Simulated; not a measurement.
C2H7FSi2. Total charge 0; spin multiplicity 1. The bonds changed during the relaxation, so this is another structure than the one it started from.

```xyz
12

C     0.221   -1.027    1.290
Si   -0.817    0.178    0.317
C    -0.186    0.338   -1.455
Si    0.921    1.855   -1.418
F     2.186    1.214   -0.622
H     0.139   -2.035    0.875
H     1.271   -0.727    1.253
H    -0.091   -1.061    2.336
H    -2.260   -0.182    0.336
H    -1.023    0.492   -2.142
H     0.349   -0.579   -1.721
H    -0.710    1.534    0.951
```

Problem. What are the harmonic wavenumbers in cm⁻¹ at PBE0-D4/def2-TZVP (finite differences of forces, unscaled)? (An estimate is asked.)

Solution. The calculation gave: 43, 78, 95, 174, 202, 290, 469, 603, 627, 657, 713, 723, 736, 818, 886, 888, 930, 957, 976, 1277, 1374, 1450, 1453, 2145, 2213, 3052, 3061, 3132, 3139, 3143.

Problem. Is this a minimum?

Solution. Yes, all 30 modes are real.

Problem. Give the ideal-gas thermochemistry at 298.15 K and 1 bar (rigid rotor, harmonic oscillator; point group C1, symmetry number 1).

Solution. Zero-point energy 217.1 kJ/mol; H(298) − E = 241.0 kJ/mol; entropy 375.1 J/(mol·K), of which translation 167.0, rotation 114.8, vibration 93.2; G(298) − E = 129.2 kJ/mol. Modes under 100 cm⁻¹ are hindered rotations or soft bends, so the harmonic entropy is rough.

Problem. Rotational constants (cm⁻¹)?

Solution. 0.1679, 0.06479, 0.0527.

Wall-clock times of runs on this molecule (12 atoms): PBE0-D4/def2-TZVP relaxation, 38 s; PBE0-D4/def2-TZVP vibrational analysis, 95 s. They ran on 4 threads of Intel Xeon 6975P-C. The hosts were shared, and the program was a development build.
